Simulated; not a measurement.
The multiplicity was assumed; other spin states weren't computed.

Cartesian coordinates (Å):
```xyz
22

Cu     1.4746     0.0004     0.0153
Cu    -1.4737    -0.0002    -0.0162
O     -0.0018     1.2538     0.1864
O      0.0027    -1.2541    -0.1853
H      0.0049     2.0081    -0.4241
H     -0.0033    -2.0071     0.4268
N      2.8384     1.4724     0.3426
H      3.1902     1.9341    -0.5036
H      2.3777     2.2037     0.8951
H      3.6702     1.1975     0.8757
N      2.8454    -1.4713    -0.2820
H      3.1800    -1.9323     0.5716
H      2.3964    -2.2032    -0.8434
H      3.6880    -1.1965    -0.7982
N     -2.8458     1.4722     0.2727
H     -3.1763     1.9310    -0.5837
H     -3.6908     1.1991     0.7856
H     -2.3992     2.2055     0.8341
N     -2.8385    -1.4734    -0.3339
H     -3.1879    -1.9317     0.5152
H     -3.6719    -1.2010    -0.8659
H     -2.3792    -2.2069    -0.8847
```
Charge +2, spin multiplicity 3.

Q: What highest occupied spin orbital and total energy does PBE0-D3(BJ)/def2-TZVP // r2SCAN-D4/def2-SVP run with an electronic-structure code give?

A: 
The highest occupied spin orbital is -14.66 eV and the total energy is -99534.43 eV.
